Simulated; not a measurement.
Sr+, configuration [Ar] 3d10 4s1.5 4p6 5s1 4d0.5 (fractional occupations, a model configuration). Method: non-relativistic Kohn-Sham, TPSS, spin-polarised, spherical densities, point nucleus; open shells are filled with parallel spins first (spin-orbit coupling, left out, can overturn this in heavy ions); meta-GGA in the generalised Kohn-Sham scheme; relativity is left out, which matters for an element this heavy; computed with a radial shooting solver on a logarithmic mesh with Libxc functionals.

Unscreened Slater integrals over Kohn-Sham orbitals (eV). They are taken over the spin-up orbitals.

integral     value
F0(4d,4d)   9.6573
F2(4d,4d)   4.6963
F4(4d,4d)   3.0022
F0(4d,5s)   7.3251
G2(4d,5s)   2.1539
F0(4d,4p)   11.714
F2(4d,4p)   5.2250
G1(4d,4p)   6.1633
G3(4d,4p)   3.7001
F0(4d,4s)   12.064
G2(4d,4s)   4.1248
F0(5s,5s)   6.3901
F0(5s,4p)   7.9760
G1(5s,4p)  0.59125
F0(5s,4s)   8.0741
G0(5s,4s)  0.36665
F0(4p,4p)   15.837
F2(4p,4p)   8.3348
F0(4p,4s)   16.734
G1(4p,4s)   11.341
F0(4s,4s)   17.821

Derived for the open shells (J is the average intra-shell exchange parameter used in DFT+U). 4d: Racah B = F2/49 - 5 F4/441 = 0.06180 eV, C = 35 F4/441 = 0.2383 eV, C/B = 3.86, F4/F2 = 0.639, J = (F2 + F4)/14 = 0.5499 eV.

Run time: the calculation behind this took 0.24 s (wall time) on one thread (processor not recorded).
